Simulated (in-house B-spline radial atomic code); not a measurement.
Inner levels of tennessine as electrons are removed. A shift is the extra binding of the orbital against the neutral atom ([Rn] 5f14 6d10 7s2 7p5). The density at the nucleus is averaged over the nuclear charge. Computed with a radial B-spline atomic code at the basis-set limit: Dirac-Hartree-Fock, average of the configuration, finite nuclei.

For ions that NIST doesn't list, the configuration is carried over from the isoelectronic series.

```json
{"ion": "Ts63+", "configuration": "[Kr] 4d10 4f8", "shift of 2p3/2 (eV)": "3269.61", "shift of 3s1/2 (eV)": "3193.07", "shift of 4p1/2 (eV)": "2970.2", "radius of 2p3/2 (bohr)": "0.042358", "radius of 3s1/2 (bohr)": "0.097957", "radius of 4p1/2 (bohr)": "0.20031", "Σ<r²> (bohr²)": "1.7452", "change of density at nucleus (bohr⁻³)": "-195500"}
{"ion": "Ts64+", "configuration": "[Kr] 4d10 4f7", "shift of 2p3/2 (eV)": "3395.28", "shift of 3s1/2 (eV)": "3317.67", "shift of 4p1/2 (eV)": "3076.24", "radius of 2p3/2 (bohr)": "0.042359", "radius of 3s1/2 (bohr)": "0.097929", "radius of 4p1/2 (bohr)": "0.19976", "Σ<r²> (bohr²)": "1.6779", "change of density at nucleus (bohr⁻³)": "-190185"}
{"ion": "Ts65+", "configuration": "[Kr] 4d10 4f6", "shift of 2p3/2 (eV)": "3522.4", "shift of 3s1/2 (eV)": "3443.6", "shift of 4p1/2 (eV)": "3183.15", "radius of 2p3/2 (bohr)": "0.04236", "radius of 3s1/2 (bohr)": "0.097899", "radius of 4p1/2 (bohr)": "0.19921", "Σ<r²> (bohr²)": "1.6122", "change of density at nucleus (bohr⁻³)": "-184749"}
{"ion": "Ts66+", "configuration": "[Kr] 4d10 4f5", "shift of 2p3/2 (eV)": "3650.98", "shift of 3s1/2 (eV)": "3570.87", "shift of 4p1/2 (eV)": "3290.93", "radius of 2p3/2 (bohr)": "0.042361", "radius of 3s1/2 (bohr)": "0.097869", "radius of 4p1/2 (bohr)": "0.19865", "Σ<r²> (bohr²)": "1.548", "change of density at nucleus (bohr⁻³)": "-179194"}
{"ion": "Ts67+", "configuration": "[Kr] 4d10 4f4", "shift of 2p3/2 (eV)": "3781.02", "shift of 3s1/2 (eV)": "3699.46", "shift of 4p1/2 (eV)": "3399.57", "radius of 2p3/2 (bohr)": "0.042362", "radius of 3s1/2 (bohr)": "0.097837", "radius of 4p1/2 (bohr)": "0.19809", "Σ<r²> (bohr²)": "1.4852", "change of density at nucleus (bohr⁻³)": "-173517"}
{"ion": "Ts68+", "configuration": "[Kr] 4d10 4f3", "shift of 2p3/2 (eV)": "?", "shift of 3s1/2 (eV)": "?", "shift of 4p1/2 (eV)": "?", "radius of 2p3/2 (bohr)": "?", "radius of 3s1/2 (bohr)": "?", "radius of 4p1/2 (bohr)": "?", "Σ<r²> (bohr²)": "?", "change of density at nucleus (bohr⁻³)": "?"}
{"ion": "Ts69+", "configuration": "[Kr] 4d10 4f2", "shift of 2p3/2 (eV)": "4045.46", "shift of 3s1/2 (eV)": "3960.6", "shift of 4p1/2 (eV)": "3619.42", "radius of 2p3/2 (bohr)": "0.042364", "radius of 3s1/2 (bohr)": "0.09777", "radius of 4p1/2 (bohr)": "0.19697", "Σ<r²> (bohr²)": "1.364", "change of density at nucleus (bohr⁻³)": "-161802"}
{"ion": "Ts70+", "configuration": "[Kr] 4d10 4f1", "shift of 2p3/2 (eV)": "4179.86", "shift of 3s1/2 (eV)": "4093.14", "shift of 4p1/2 (eV)": "3730.63", "radius of 2p3/2 (bohr)": "0.042365", "radius of 3s1/2 (bohr)": "0.097735", "radius of 4p1/2 (bohr)": "0.19641", "Σ<r²> (bohr²)": "1.3054", "change of density at nucleus (bohr⁻³)": "-155765"}
{"ion": "Ts71+", "configuration": "[Kr] 4d10", "shift of 2p3/2 (eV)": "?", "shift of 3s1/2 (eV)": "?", "shift of 4p1/2 (eV)": "?", "radius of 2p3/2 (bohr)": "?", "radius of 3s1/2 (bohr)": "?", "radius of 4p1/2 (bohr)": "?", "Σ<r²> (bohr²)": "?", "change of density at nucleus (bohr⁻³)": "?"}
{"ion": "Ts72+", "configuration": "[Kr] 4d9", "shift of 2p3/2 (eV)": "4457.04", "shift of 3s1/2 (eV)": "4355.62", "shift of 4p1/2 (eV)": "3947.15", "radius of 2p3/2 (bohr)": "0.042359", "radius of 3s1/2 (bohr)": "0.097645", "radius of 4p1/2 (bohr)": "0.19533", "Σ<r²> (bohr²)": "1.1822", "change of density at nucleus (bohr⁻³)": "-141101"}
{"ion": "Ts73+", "configuration": "[Kr] 4d8", "shift of 2p3/2 (eV)": "?", "shift of 3s1/2 (eV)": "?", "shift of 4p1/2 (eV)": "?", "radius of 2p3/2 (bohr)": "?", "radius of 3s1/2 (bohr)": "?", "radius of 4p1/2 (bohr)": "?", "Σ<r²> (bohr²)": "?", "change of density at nucleus (bohr⁻³)": "?"}
{"ion": "Ts74+", "configuration": "[Kr] 4d7", "shift of 2p3/2 (eV)": "4743.19", "shift of 3s1/2 (eV)": "4615.66", "shift of 4p1/2 (eV)": "4157.9", "radius of 2p3/2 (bohr)": "0.042343", "radius of 3s1/2 (bohr)": "0.097535", "radius of 4p1/2 (bohr)": "0.19432", "Σ<r²> (bohr²)": "1.0535", "change of density at nucleus (bohr⁻³)": "-123740"}
{"ion": "Ts75+", "configuration": "[Kr] 4d6", "shift of 2p3/2 (eV)": "4888.02", "shift of 3s1/2 (eV)": "4747.08", "shift of 4p1/2 (eV)": "4264.19", "radius of 2p3/2 (bohr)": "0.042335", "radius of 3s1/2 (bohr)": "0.097479", "radius of 4p1/2 (bohr)": "0.19381", "Σ<r²> (bohr²)": "0.99064", "change of density at nucleus (bohr⁻³)": "-114885"}
{"ion": "Ts76+", "configuration": "[Kr] 4d5", "shift of 2p3/2 (eV)": "5034.02", "shift of 3s1/2 (eV)": "4879.42", "shift of 4p1/2 (eV)": "4371.1", "radius of 2p3/2 (bohr)": "0.042327", "radius of 3s1/2 (bohr)": "0.097422", "radius of 4p1/2 (bohr)": "0.1933", "Σ<r²> (bohr²)": "0.92875", "change of density at nucleus (bohr⁻³)": "-105913"}
{"ion": "Ts77+", "configuration": "[Kr] 4d4", "shift of 2p3/2 (eV)": "5181.19", "shift of 3s1/2 (eV)": "5012.68", "shift of 4p1/2 (eV)": "4478.61", "radius of 2p3/2 (bohr)": "0.042319", "radius of 3s1/2 (bohr)": "0.097365", "radius of 4p1/2 (bohr)": "0.19279", "Σ<r²> (bohr²)": "0.8678", "change of density at nucleus (bohr⁻³)": "-96825.1"}
{"ion": "Ts78+", "configuration": "[Kr] 4d3", "shift of 2p3/2 (eV)": "5329.53", "shift of 3s1/2 (eV)": "5146.87", "shift of 4p1/2 (eV)": "4586.74", "radius of 2p3/2 (bohr)": "0.04231", "radius of 3s1/2 (bohr)": "0.097306", "radius of 4p1/2 (bohr)": "0.19229", "Σ<r²> (bohr²)": "0.8078", "change of density at nucleus (bohr⁻³)": "-87620.3"}
{"ion": "Ts79+", "configuration": "[Kr] 4d2", "shift of 2p3/2 (eV)": "5479.03", "shift of 3s1/2 (eV)": "5281.98", "shift of 4p1/2 (eV)": "4695.48", "radius of 2p3/2 (bohr)": "0.042302", "radius of 3s1/2 (bohr)": "0.097246", "radius of 4p1/2 (bohr)": "0.19178", "Σ<r²> (bohr²)": "0.74871", "change of density at nucleus (bohr⁻³)": "-78297.1"}
```

Q: Fill in the row of Ts68+.

A: shift of 2p3/2 (eV): 3912.51; shift of 3s1/2 (eV): 3829.37; shift of 4p1/2 (eV): 3509.07; radius of 2p3/2 (bohr): 0.042363; radius of 3s1/2 (bohr): 0.097804; radius of 4p1/2 (bohr): 0.19753; Σ<r²> (bohr²): 1.4239; change of density at nucleus (bohr⁻³): -167720.

Q: Fill in the row of Ts71+.

A: shift of 2p3/2 (eV): 4315.71; shift of 3s1/2 (eV): 4226.99; shift of 4p1/2 (eV): 3842.69; radius of 2p3/2 (bohr): 0.042366; radius of 3s1/2 (bohr): 0.097698; radius of 4p1/2 (bohr): 0.19584; Σ<r²> (bohr²): 1.2481; change of density at nucleus (bohr⁻³): -149606.

Q: Fill in the row of Ts73+.

A: shift of 2p3/2 (eV): 4599.53; shift of 3s1/2 (eV): 4485.18; shift of 4p1/2 (eV): 4052.22; radius of 2p3/2 (bohr): 0.042351; radius of 3s1/2 (bohr): 0.09759; radius of 4p1/2 (bohr): 0.19483; Σ<r²> (bohr²): 1.1174; change of density at nucleus (bohr⁻³): -132480.

Timing: 18 timed runs behind this took 0.51 to 3.8 s of wall time each (median 0.71 s), on one thread (processor not recorded).
